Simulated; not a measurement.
CHGeN, SMILES `N#[C][GeH]` (charge 0, multiplicity 1).

Cartesian coordinates (Å):
```xyz
4

N      1.8561    -0.0475     0.4555
C      0.7814     0.0939     0.0525
Ge    -0.9583     0.4723    -0.7835
H     -1.6792    -0.5187     0.2286
```
Charge 0, multiplicity 1.

Frozen-core energies in cc-pVDZ from the program at a geometry from PBE0-D3(BJ)/def2-TZVP; the HF reference has <S^2> = 0.00 and the T1 diagnostic is 0.012.

```tsv
level	energy (Ha)	difference from CCSDT(Q) (mHa)
HF	-2168.19924	408.56
MP2	-2168.56664	41.16
CCSD	-2168.58895	18.84
CCSD(T)	-2168.60558	2.22
CCSDT	-2168.60599	1.81
CCSDT(Q)	-2168.60780	0.00
```
